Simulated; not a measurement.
`N/C([SiH3])=C\O` and `N/C(Cl)=C\O` differ in one atom or group.

PBE0-D4/def2-TZVP geometries, multiplicity 1. Each molecule was computed in one conformer, which needn't be the lowest.

```json
{"property": "HOMO energy (PBE0/def2-TZVPP) / eV", "`N/C([SiH3])=C\\O`": "-6.71"}
{"property": "HOMO–LUMO gap (B3LYP/def2-TZVPP) / eV", "`N/C([SiH3])=C\\O`": "6.61"}
{"property": "LUMO energy (ωB97M-V/def2-TZVPP) / eV", "`N/C([SiH3])=C\\O`": "1.91"}
{"property": "size of the dipole moment (PBE/def2-TZVPP) / D", "`N/C([SiH3])=C\\O`": "1.54"}
{"property": "LUMO energy (PBE/def2-TZVPP) / eV", "`N/C([SiH3])=C\\O`": "-0.65"}
{"property": "HOMO–LUMO gap (PBE0/def2-TZVPP) / eV", "`N/C([SiH3])=C\\O`": "7.05"}
```

Task: What does the change do to each property? (Estimate.)

Result: Computed: 
```json
{"property": "HOMO energy (PBE0/def2-TZVPP) / eV", "`N/C(Cl)=C\\O`": "-6.44", "shift": "0.27"}
{"property": "HOMO–LUMO gap (B3LYP/def2-TZVPP) / eV", "`N/C(Cl)=C\\O`": "6.51", "shift": "-0.10"}
{"property": "LUMO energy (ωB97M-V/def2-TZVPP) / eV", "`N/C(Cl)=C\\O`": "2.14", "shift": "0.23"}
{"property": "size of the dipole moment (PBE/def2-TZVPP) / D", "`N/C(Cl)=C\\O`": "1.96", "shift": "0.42"}
{"property": "LUMO energy (PBE/def2-TZVPP) / eV", "`N/C(Cl)=C\\O`": "-0.46", "shift": "0.19"}
{"property": "HOMO–LUMO gap (PBE0/def2-TZVPP) / eV", "`N/C(Cl)=C\\O`": "6.98", "shift": "-0.07"}
```

With PBE0 the HOMO rises by 0.27 eV and the LUMO rises by 0.20 eV, so the gap narrows by about 0.07 eV. PBE moves the HOMO by 0.33 eV and ωB97M-V by 0.27 eV. Dipoles are sizes alone; their direction can turn.

B3LYP here is the variant with VWN-RPA as its local correlation; programs differ in this.

Positive LUMOs are unbound, so they and the gaps depend on the basis.

Wall times of runs on species here (9 to 12 atoms): PBE0-D4/def2-TZVPP single point (2 runs), 3.1 to 4.3 s each on 2 to 4 threads; B97M-V/def2-TZVPP single point, 13 s on 2 threads; wB97M-V/def2-TZVPP single point (2 runs), 12 to 16 s each on 2 to 4 threads; PBE0-D4/def2-TZVP relaxation (2 runs), 29 to 40 s each on 2 to 4 threads; PBE0-D4/def2-TZVP vibrational analysis, 3.1 min on 2 threads. The processor was Arm Neoverse V1. The hosts were shared, so the times are rough. The program was a development build.
